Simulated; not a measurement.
All-electron atom: Bk3.25+ in [Xe] 4f14 5d10 5f(up 4.5, down 4.5) 6p6 6s(up 0.75, down 0) (fractional occupations, a model configuration).

Method: scalar-relativistic Kohn-Sham, PBEsol, spin-polarised, spherical densities, finite nucleus; Fermi nuclear charge, rms radius 5.82 fm (estimated from 0.836 A^(1/3) + 0.57 fm); computed with a radial shooting solver on a logarithmic mesh with Libxc functionals.

Energy parts (hartree):
part                       energy
total                 -32036.3716
kinetic                38521.3567
electron-nucleus      -81776.5050
Hartree                11730.1357
exchange-correlation    -511.3590

Orbitals (lengths in bohr, moments of r in powers of bohr; <r^-3> diverges for s and p1/2):
| orbital | occ. | eigenvalue (hartree) | <r^-3> | <r> |
|---|---|---|---|---|
| 1s up | 1 | -4852.738 | - | 0.01260 |
| 1s down | 1 | -4852.736 | - | 0.01260 |
| 2s up | 1 | -927.2578 | - | 0.05286 |
| 2s down | 1 | -927.2563 | - | 0.05286 |
| 2p up | 3 | -755.9425 | 59670 | 0.05000 |
| 2p down | 3 | -755.9412 | 59670 | 0.05000 |
| 3s up | 1 | -238.9223 | - | 0.1365 |
| 3s down | 1 | -238.9209 | - | 0.1365 |
| 3p up | 3 | -191.9416 | 14780 | 0.1420 |
| 3p down | 3 | -191.9403 | 14780 | 0.1420 |
| 3d up | 5 | -154.3422 | 1561 | 0.1295 |
| 3d down | 5 | -154.3409 | 1561 | 0.1295 |
| 4s up | 1 | -63.56000 | - | 0.2940 |
| 4s down | 1 | -63.55792 | - | 0.2940 |
| 4p up | 3 | -48.24063 | 3997 | 0.3189 |
| 4p down | 3 | -48.23832 | 3997 | 0.3189 |
| 4d up | 5 | -33.93683 | 388.9 | 0.3299 |
| 4d down | 5 | -33.93428 | 388.9 | 0.3299 |
| 4f up | 7 | -19.19211 | 88.87 | 0.3215 |
| 4f down | 7 | -19.18961 | 88.88 | 0.3215 |
| 5s up | 1 | -15.31824 | - | 0.6013 |
| 5s down | 1 | -15.31406 | - | 0.6012 |
| 5p up | 3 | -10.45409 | 1005 | 0.6798 |
| 5p down | 3 | -10.44916 | 1005 | 0.6795 |
| 5d up | 5 | -5.64396 | 81.24 | 0.7892 |
| 5d down | 5 | -5.63569 | 81.39 | 0.7885 |
| 6s up | 0.75 | -3.16017 | - | 1.313 |
| 6s down | 0 | -3.13843 | - | 1.314 |
| 6p up | 3 | -1.99040 | 164.9 | 1.613 |
| 6p down | 3 | -1.97285 | 163.3 | 1.618 |
| 5f up | 4.5 | -1.29251 | 9.409 | 1.160 |
| 5f down | 4.5 | -1.27732 | 9.444 | 1.160 |

The highest occupied level is 5f down at -34.758 eV. The configuration is held as typed, so some empty levels lie below it. The electron density at the nucleus is 1.053e+07 e/bohr^3 (large components only). The spin density at the nucleus is 1871 e/bohr^3 (1s 5, 2s 2, 3s 1, 4s -0, 5s 1, 6s 1863). Summed over all electrons, <r^2> = 48.77 bohr^2, which gives a Langevin (diamagnetic) susceptibility term of -38.6 x 10^-6 cm^3/mol. The density falls to 0.001 e/bohr^3 at r = 3.39 bohr.

The calculation behind this took 0.43 s on one thread (processor not recorded).
